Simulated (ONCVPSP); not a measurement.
**Pseudopotentials across the periodic table**

Generated with ld1.x 7.5 (TM, RRKJ, ultrasoft, PAW), atompaw 4.2 or ONCVPSP 4.0.1. The cutoff is in Ry: for ld1.x and atompaw files where the sum of valence levels is converged to 10 mRy in a Bessel basis, for ONCV files where the hardest occupied wave has 1 mHa per electron of residual kinetic energy. The error is the largest all-electron minus pseudo excitation energy over each file’s own test configurations (ionisations up to +4, promotions, holes and added fractions of an electron), all of which were solved. The labels leave out finer settings (local radius, basis sizes, second energies), which also bear on the numbers. Spin-polarised tests are not counted. The rows are a selection from randomly drawn settings: files with unsolved tests, undetermined cutoffs or missed reference levels are left out.

A true bound ghost makes a file unfit for plane-wave use even where its test errors are small: the radial tests pick states by their node count and pass the ghost by.

| element | potential | cutoff (Ry) | largest error (meV) | bound ghosts |
| --- | --- | --- | --- | --- |
| Be | ONCV, LDA (Perdew-Wang 92), scalar-relativistic, rc 0.90/0.95/0.80 (spd), local smoothed, core correction no, reference 1s2 2s2, qcut 13.4/9/11.4, projectors 3/2/1 | 131 | +5.4 | none |
| Mg | ONCV, LDA (Perdew-Wang 92), scalar-relativistic, rc 0.95/1.00/0.90 (spd), local smoothed, core correction yes, reference 2s2 2p6 3s1.5 3p0.5, qcut 11.5/17.3/9.1, projectors 2/3/2 | 194 | +86 | none |
| I | ONCV, LDA (Perdew-Wang 92), scalar-relativistic, rc 1.40/1.55/1.05 (spd), local smoothed, core correction yes, reference 4s2 4p6 4d10 5s2 5p5, qcut 9.4/8.2/13.2, projectors 2/2/2 | 116 | -110 | none |
| I | ONCV, PBE, scalar-relativistic, rc 1.85/1.60/1.30 (spd), local smoothed, core correction yes, reference 4d10 5s2 5p5, qcut 3.5/5.8/11.9, projectors 1/2/2 | 103 | +6.7 | s, p |
| Gd | ONCV, PBEsol, scalar-relativistic, rc 1.80/2.30/3.65/1.00 (spdf), local smoothed, core correction yes, reference 4f7 5s2 5p6 5d1 6s1, qcut 6.4/6.2/3.9/19.7, projectors 2/2/2/2 | 303 | +91 | s, p |
| Os | ONCV, PBE, fully relativistic, rc 1.50/1.65/2.40 (spd), local smoothed, core correction yes, reference 5s2 5p6 5d6 6s2, qcut 8.9/6.9/7.8, projectors 2/1/2 | 55 | -133 | none |

(1) Fill in the row for Am: ONCV, LDA (Perdew-Zunger), scalar-relativistic, rc 2.05/2.95/3.55 (spd), local smoothed, core correction yes, reference 6s2 6p6 6d1 7s1.5 7p0.5, qcut 5.1/5.5/4.5, projectors 3/2/3.

(2) Fill in the row for Os: ONCV, PBE, scalar-relativistic, rc 1.65/1.30/1.30 (spd), local d, core correction yes, reference 5s2 5p6 5d6, qcut 8.5/5.7/7.8, projectors 2/2/0.

Answers

(1) cutoff 22 Ry, largest error -604 meV, bound ghosts: none.

(2) cutoff 208 Ry, largest error -116 meV, bound ghosts: none.

Run times: 8 timed runs behind this took 3.1 to 13 s of wall time each (median 5.5 s), on one thread (processor not recorded).
